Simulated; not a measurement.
`F[Si](F)([SiH3])Br` + `[Cl][Zn][Br]` → `F[Si](F)(Br)Br` + `[SiH3][Zn][Cl]` at 600 K and 1 bar (redistribution).

Calculated with an electronic-structure code (gas phase, PBE0-D4/def2-TZVP geometries, no zero-point term in ΔE). CCSD(T)/CBS adds triple-zeta CCSD(T) − MP2 to the extrapolated MP2 energy (def2 sets, frozen cores). For Br outer-core shells are correlated without core-valence functions, which leaves a few kJ/mol of doubt a bond. Scalar relativity is left out up to krypton.

```csv
species,CCSD(T)/CBS energy (Eh),H − E (kJ/mol),S (J/(mol·K))
`F[Si](F)([SiH3])Br`,-3353.04613,147.5,464.0
`[Cl][Zn][Br]`,-4811.59312,38.2,336.0
`F[Si](F)(Br)Br`,-5635.53679,70.5,412.3
`[SiH3][Zn][Cl]`,-2529.09474,112.3,377.1
```

H − E and S are ideal-gas, rigid-rotor, harmonic terms from PBE0-D4/def2-TZVP. 1 Eh = 2625.50 kJ/mol, R = 8.31446 J/(mol·K).

Task: By hand: ΔE, ΔH, ΔS and ΔG.

Result: ΔE = (-5635.53679) + (-2529.09474) − (-3353.04613) − (-4811.59312) = 0.00772 Eh = 20.3 kJ/mol. Δ(H − E) = 70.5 + 112.3 − 147.5 − 38.2 = -2.9, so ΔH = 17.4 kJ/mol. ΔS = 412.3 + 377.1 − 464.0 − 336.0 = -10.6 J/(mol·K). ΔG = 17.4 − 600 × (-10.6)/1000 = 23.8 kJ/mol.

Task: By hand: the equilibrium constant, and the temperature at which ΔG would vanish if ΔH and ΔS stayed fixed.

Result: log₁₀ K = −ΔG/(RT ln 10) = -2.1. ΔH and −TΔS have one sign here, so there is no such temperature.

TΔS isn't small against ΔH here. A doubt of 5 kJ/mol in ΔE shifts log₁₀ K by 0.4 here. These are equilibria of isolated gas molecules and say nothing of rates. Largest T1 diagnostic: 0.014 (customary marks: 0.02 for closed shells, 0.045 for open ones).

Wall times of runs on species here (3 to 8 atoms): PBE0-D4/def2-TZVP relaxation (4 runs), 7 to 26 s each; PBE0-D4/def2-TZVP vibrational analysis (4 runs), 23 s to 1.7 min each. They ran on 2 to 4 threads of various Arm Neoverse and Intel Xeon processors. The hosts were shared, so the times are rough. The program was a development build.
